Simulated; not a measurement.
Reaction (cleavage of the Si–Ga bond): `[F][GaH][SiH3]` + `C[SiH2][TeH]` → `C[SiH2][Te][SiH3]` + `[F][GaH2]`

Isolated molecules relaxed with PBE0-D4/def2-TZVP; ΔE leaves out vibrations. CCSD(T)/CBS is the MP2 limit (def2-TZVPP, def2-QZVPP) plus CCSD(T) − MP2 in def2-TZVPP, frozen cores. Functionals use def2-TZVPP. HSE06 is defined as in plane-wave codes. def2 core potentials past Kr. For Ga, Te outer-core shells are correlated without core-valence functions, which leaves a few kJ/mol of doubt a bond. Scalar relativity is left out up to krypton. Each species was taken in one conformer, which may not be the lowest.

`[F][GaH][SiH3]`:

```xyz
7

F     1.309   -2.129   -0.492
Ga    1.216   -0.366   -0.429
Si   -0.927    0.426    0.327
H     2.552    0.315   -0.876
H    -1.164   -0.043    1.718
H    -0.989    1.911    0.304
H    -1.998   -0.115   -0.552
```

`C[SiH2][TeH]`:

```xyz
9

C    -0.195   -0.355   -1.177
Si   -0.203    0.707    0.358
Te    0.046   -0.632    2.455
H    -0.335    0.265   -2.067
H    -0.995   -1.096   -1.136
H     0.756   -0.884   -1.274
H    -1.510    1.393    0.535
H     0.871    1.731    0.288
H     1.566   -1.129    2.016
```

`C[SiH2][Te][SiH3]`:

```xyz
12

C     1.745    0.139   -0.802
Si    0.438    1.334   -0.214
Te   -1.865    0.624   -0.888
Si   -1.857   -1.200    0.805
H     1.579   -0.855   -0.382
H     1.728    0.057   -1.891
H     2.737    0.481   -0.494
H     0.628    2.677   -0.821
H     0.475    1.461    1.267
H    -1.748   -0.646    2.179
H    -3.137   -1.937    0.660
H    -0.724   -2.135    0.580
```

`[F][GaH2]`:

Cartesian coordinates in Å:
```
F -0.572 -0.691 1.365
Ga 0.044 0.053 -0.105
H -0.775 -0.301 -1.379
H 1.303 0.939 0.120
```

```tsv
level	ΔE (kcal/mol)	difference from CCSD(T)/CBS
r2SCANh-D4	-10.3	0.4
HSE06-D4	-10.0	0.7
ωB97X-V	-10.0	0.7
ωB97M-V	-10.6	0.1
B2PLYP	-9.6	1.1
PBE-QIDH	-11.2	-0.5
PBE	-7.5	3.2
revPBE	-7.1	3.6
BLYP	-6.2	4.5
r2SCAN	-9.6	1.1
HSE06	-8.9	1.8
CAM-B3LYP	-8.1	2.6
MP2/def2-SVP	-11.4	-0.7
SCS-MP2/def2-QZVPP	-12.6	-1.9
HF/CBS(def2)	-10.5	0.2
MP2/CBS(def2)	-14.1	-3.4
CCSD(T)/CBS	-10.7	0
```

Largest T1 diagnostic among the species: 0.014.

From BLYP to BHLYP (50 % exact exchange), in def2-TZVPP and without D4, ΔE moves by −2.7 kcal/mol. At CCSD(T), def2-SVP lies +1.7 kcal/mol from the extrapolated value and def2-TZVPP +0.9 kcal/mol.

CCSD(T)/CBS has its own doubt, a few kJ/mol and more with outer-core shells, so smaller differences from it don't rank the levels.

Wall-clock times of runs on species here (4 to 12 atoms): PBE0-D4/def2-TZVPP single point (4 runs), 1.5 to 3.6 s each; HSE06-D4/def2-TZVPP single point (2 runs), 3.7 to 3.9 s each; wB97X-V/def2-TZVPP single point (4 runs), 3.3 to 9.5 s each; wB97M-V/def2-TZVPP single point (4 runs), 4.6 to 14 s each; MP2/def2-QZVPP single point (3 runs), 8.5 to 25 s each; PBE0-D4/def2-TZVP vibrational analysis (4 runs), 27 s to 2.9 min each. They ran on 2 to 4 threads (processor not recorded). The program was a development build.
